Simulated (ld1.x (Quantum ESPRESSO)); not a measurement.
**praseodymium ultrasoft: all-electron and pseudo phase curves**

- Element: praseodymium
- Generator: ld1.x (Quantum ESPRESSO) 7.5
- Type: ultrasoft
- Functional: revPBE
- Relativity: non-relativistic
- Frozen core: [Kr] 4d10
- Valence charge: 13
- Reference configuration: 4f3 5s2 5p6 5d1 6s1 6p0
- Partial waves: 5s (bound): rcut 2.55, rcutus 3.20 bohr; 6s (bound): rcut 2.55, rcutus 3.20 bohr; 5p (bound): rcut 2.60, rcutus 3.55 bohr; 6p (bound, empty): rcut 2.60, rcutus 3.55 bohr; 5d (bound): rcut 2.25, rcutus 3.00 bohr; 5d channel at 4.2 Ry: rcut 2.25, rcutus 3.00 bohr; 4f (bound): rcut 1.40, rcutus 1.75 bohr; 4f channel at 1.05 Ry: rcut 1.40, rcutus 1.75 bohr
- Local potential: all-electron potential smoothed inside 2.90 bohr (lloc = -2)
- Core correction: a·sin(br)/r model core inside 1.05 bohr
- Augmentation charge: PSQ, radius 1.40 bohr

The phase is arctan(r·u′/u) with u = r·R(r), unwrapped; energies in Ry, scanned from -4 to 5 Ry. A pole is an energy at which the radial function vanishes at the test radius. The pseudo phase is shifted by a multiple of π to meet the all-electron one at the reference energy, and phase errors are pseudo minus all-electron; the curves can meet again beyond the range given. Levels narrower than the energy grid can be missing from the lists of poles.

```tsv
channel	radius (bohr)	reference energy (Ry)	poles, all-electron	poles, pseudo	unbroken range about the reference energy with phases within 0.05 rad	phase error 1 Ry above the reference energy (rad)
s	3.87	-0.19	-2.45, 1.14	-2.45, 1.14	below 2.6	-0.001
p	3.87	-0.07	-1.39, 1.80	-1.39, 1.68	below 2.4	-0.015
d	3.87	-0.11	0.21, 3.19	0.22, 3.20	below 1.2	+0.015
f	3.87	-0.17	-0.15, 2.02	-0.15, 2.02	below 3.1	+0.000
```

Phases in the p channel:

```
E (Ry)  all-electron  pseudo
 -4.00         1.435   1.435
 -3.52         1.425   1.425
 -3.04         1.412   1.411
 -2.56         1.393   1.393
 -2.08         1.363   1.362
 -1.60         1.239   1.238
 -1.12        -1.771  -1.772
 -0.64        -1.874  -1.875
 -0.16        -2.075  -2.075
  0.32        -3.077  -3.087
  0.80        -4.361  -4.377
  1.28        -4.607  -4.622
  1.76        -4.706  -4.728
  2.24        -4.774  -4.813
  2.72        -4.846  -4.942
  3.20        -4.973  -5.434
  3.68        -5.462  -7.327
  4.16        -7.283  -7.660
  4.64        -7.645  -7.756
```

Cost: the run behind this took 1.2 s on one thread (processor not recorded).
